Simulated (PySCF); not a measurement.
A species of formula C4H6O3 has this rotational fingerprint, computed with PBE0/pcSseg-1 in PySCF (dipole) on a GFN2-xTB geometry, gas phase:

| Item | Value |
| --- | --- |
| Rotational constants | A = 5380, B = 1989, C = 1618 MHz |
| Dipole components | \|μa\| = 0.17 D, \|μb\| = 1.37 D, \|μc\| = 1.55 D |
| Inertial defect | -35.57 u·Å² |
| κ | -0.80 |

Task: Which candidate fits, each taken in the one conformer that was computed?
A. `[CH3:1][O:2][C:3](=[O:4])[C@@H:5]1[CH2:6][O:7]1` with C1–O2–C3–O4 -2°, O2–C3–C5–C6 38°
B. `[CH2:1]=[C:2]([O:3][CH3:4])[O:5][CH:6]=[O:7]` with C1–C2–O3–C4 180°, C1–C2–O5–C6 -4°, C2–O5–C6–O7 0°

Result: A. It is COC(=O)[C@@H]1CO1, an asymmetric top, point group C1. The candidates at the same level (rigid rotor, commonest isotopes):

```json
{"SMILES": "C=C(OC)OC=O", "A (MHz)": "5686", "B (MHz)": "1907", "C (MHz)": "1442", "μa (D)": "1.78", "μb (D)": "2.54", "μc (D)": "0.10", "Δ (u·Å²)": "-3.44", "point group": "near Cs", "rotor": "asymmetric top"}
{"SMILES": "COC(=O)[C@@H]1CO1", "A (MHz)": "5380", "B (MHz)": "1989", "C (MHz)": "1618", "μa (D)": "0.17", "μb (D)": "1.37", "μc (D)": "1.55", "Δ (u·Å²)": "-35.57", "point group": "C1", "rotor": "asymmetric top"}
```

`C=C(OC)OC=O` has C 11 % too low. No structure here is proved a minimum.

Time and hardware: of two timed runs behind this (PBE0/pcSseg-1 NMR shielding; inputs of 13 atoms), the shorter needed 11 s of wall time and the longer 23 s, on one thread of Intel Xeon 6975P-C (where recorded). Some hosts were shared with other jobs, which can slow a run.
